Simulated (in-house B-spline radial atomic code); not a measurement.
Spin-orbit splittings of orbital energies (j = l + 1/2 less j = l - 1/2) and ratios of mean radii (lower j over upper j) along the 11-electron series, configuration [Ne] 3s1. Computed with a radial B-spline atomic code at the basis-set limit: Dirac-Hartree-Fock, average of the configuration, finite nuclei.

```
  ion   Z  splitting of 2p (eV)  radius ratio of 2p
Po73+  84               2540.23             0.85644
At74+  85               2688.17             0.85243
Rn75+  86               2843.43             0.84834
Fr76+  87               3006.47             0.84417
Ra77+  88                     ?                   ?
Ac78+  89                     ?                   ?
Th79+  90                     ?                   ?
Pa80+  91               3743.52              0.8266
 U81+  92               3950.94             0.82199
Np82+  93               4168.81             0.81727
Pu83+  94               4397.14             0.81246
Am84+  95               4636.85             0.80755
Cm85+  96               4888.51             0.80253
Bk86+  97               5152.46             0.79741
Cf87+  98                5429.4             0.79218
```

(1) Fill in the row of Ra77+.

(2) Fill in the row of Ac78+.

(3) Fill in the row of Th79+.

(4) With what power of Z does the column «splitting of 2p (eV)» change over this range?

Results:

(1) splitting of 2p (eV): 3177.6; radius ratio of 2p: 0.83991.

(2) splitting of 2p (eV): 3357.25; radius ratio of 2p: 0.83556.

(3) splitting of 2p (eV): 3545.67; radius ratio of 2p: 0.83113.

(4) A fit of the logarithm of its size against log Z from Z = 84 to 98 has slope 4.93. An unscreened hydrogenic electron would give 4 at low Z; screening and relativity both raise the apparent power.

Timing: 15 timed runs behind this took 0.22 to 0.74 s of wall time each (median 0.42 s), on one thread (processor not recorded).
